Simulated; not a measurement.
Task: Np8+, 85 electrons, occupied as [Hg] 5f1 6p4. Calculated with a radial shooting solver on a logarithmic mesh with Libxc functionals: Dirac Kohn-Sham, PBE, spin-unpolarised, spherical densities, point nucleus; open shells are shared between the two j in proportion to 2j + 1. Some entries of the table are withheld. Estimate them.

| orbital | occ. | eigenvalue (eV) | r(max) (bohr) |
|---|---|---|---|
| 1s1/2 | 2 | -119049.9 | 0.007950 |
| 2s1/2 | 2 | -22415.20 | 0.04771 |
| 2p1/2 | 2 | -21618.56 | 0.03397 |
| 2p3/2 | 4 | -17576.54 | 0.04304 |
| 3s1/2 | 2 | -5762.636 | 0.1348 |
| 3p1/2 | 2 | -5402.022 | 0.1247 |
| 3p3/2 | 4 | -4467.921 | 0.1427 |
| 3d3/2 | 4 | -3902.199 | (1) |
| 3d5/2 | 6 | -3713.980 | (2) |
| 4s1/2 | 2 | -1561.231 | (3) |
| 4p1/2 | 2 | -1398.515 | 0.2957 |
| 4p3/2 | 4 | -1153.476 | 0.3305 |
| 4d3/2 | 4 | -895.9630 | 0.3180 |
| 4d5/2 | 6 | -851.0652 | 0.3280 |
| 4f5/2 | 6 | -512.6367 | 0.2782 |
| 4f7/2 | 8 | -500.8120 | 0.2826 |
| 5s1/2 | 2 | -433.8715 | 0.6207 |
| 5p1/2 | 2 | -370.0397 | 0.6379 |
| 5p3/2 | 4 | -310.5356 | 0.7089 |
| 5d3/2 | 4 | -216.6152 | 0.7614 |
| 5d5/2 | 6 | -207.5147 | 0.7839 |
| 6s1/2 | 2 | -147.0101 | 1.272 |
| 6p1/2 | 1.33333 | -125.7275 | 1.359 |
| 6p3/2 | 2.66667 | -112.1092 | 1.504 |
| 5f5/2 | 0.428571 | -105.3845 | 0.9501 |
| 5f7/2 | 0.571429 | -103.9757 | 0.9640 |

Result: 
(1) 3d3/2 r(max) (bohr): 0.1097
(2) 3d5/2 r(max) (bohr): 0.1144
(3) 4s1/2 r(max) (bohr): 0.2998

Timing: the run behind this took 0.22 s of wall time on one thread (processor not recorded).
